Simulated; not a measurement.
Species: Rn2+. Configuration: [Hg] 6p4.

Method: Dirac Kohn-Sham, HCTH/407, spin-unpolarised, spherical densities, finite nucleus; open shells are shared between the two j in proportion to 2j + 1; Fermi nuclear charge, rms radius 5.6915 fm; computed with a radial shooting solver on a logarithmic mesh with Libxc functionals.

Energy parts (hartree):
part                       energy
total                 -23623.5795
kinetic                27977.6557
electron-nucleus      -60111.3952
Hartree                 8946.9711
exchange-correlation    -436.8110

Orbitals (lengths in bohr, moments of r in powers of bohr):
| orbital | occ. | eigenvalue (hartree) | <r^4> |
|---|---|---|---|
| 1s1/2 | 2 | -3614.413 | 2.791e-07 |
| 2s1/2 | 2 | -658.7079 | 0.00003910 |
| 2p1/2 | 2 | -634.3418 | 0.00002274 |
| 2p3/2 | 4 | -533.2833 | 0.00003888 |
| 3s1/2 | 2 | -162.2043 | 0.001400 |
| 3p1/2 | 2 | -151.0401 | 0.001200 |
| 3p3/2 | 4 | -128.1694 | 0.001777 |
| 3d3/2 | 4 | -109.8789 | 0.001146 |
| 3d5/2 | 6 | -105.0811 | 0.001286 |
| 4s1/2 | 2 | -39.27482 | 0.02963 |
| 4p1/2 | 2 | -34.33200 | 0.03071 |
| 4p3/2 | 4 | -28.57151 | 0.04438 |
| 4d3/2 | 4 | -20.52624 | 0.04896 |
| 4d5/2 | 6 | -19.45041 | 0.05445 |
| 4f5/2 | 6 | -8.92716 | 0.06915 |
| 4f7/2 | 8 | -8.66632 | 0.07304 |
| 5s1/2 | 2 | -8.15754 | 0.6197 |
| 5p1/2 | 2 | -6.35848 | 0.7878 |
| 5p3/2 | 4 | -5.14798 | 1.170 |
| 5d3/2 | 4 | -2.55510 | 2.495 |
| 5d5/2 | 6 | -2.38958 | 2.843 |
| 6s1/2 | 2 | -1.49579 | 19.13 |
| 6p1/2 | 1.33333 | -1.04467 | 34.48 |
| 6p3/2 | 2.66667 | -0.88041 | 53.90 |

The highest occupied level is 6p3/2 at -23.957 eV. For comparison, the ionisation energy in NIST's Atomic Spectra Database is 29 eV (semi-empirical). In exact Kohn-Sham theory the highest level is minus the ionisation energy, but local and semilocal functionals leave it too shallow, through self-interaction and a potential that decays too fast; potentials with the right tail come closer. The density falls to 0.001 e/bohr^3 at r = 4.02 bohr.

Beside tabulated values, note that spin-unpolarised runs miss the spin-polarisation part of the exchange energy of open shells.

Time and hardware: the run behind this took 0.19 s on one thread (processor not recorded).
